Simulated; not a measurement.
B(F)(Cl)2(NH3) (BCl2FH3N), SMILES FB(Cl)Cl.N (of its parts, which are bonded in the computed structure), neutral, multiplicity 1.

Geometry: TPSSh-D3(BJ)/def2-SVP.

Two levels are set side by side: PBE/def2-SVPD and CAM-B3LYP/def2-SVPD. Energy differences of separate SCF runs at the same geometry; the states with an electron removed or added have multiplicity 2 and 2. Differences are taken from unrounded values.

| quantity | PBE |
|---|---|
| vertical ionisation energy (eV) | 10.14 |
| vertical singlet–triplet gap (eV) | 6.56 |

### Question
These are the PBE values. What does CAM-B3LYP give? (Estimate from the structure and the level; the computed values follow.)

### Answer

```tsv
quantity	CAM-B3LYP	PBE minus CAM-B3LYP
vertical ionisation energy (eV)	10.76	-0.62
vertical singlet–triplet gap (eV)	7.37	-0.81
```
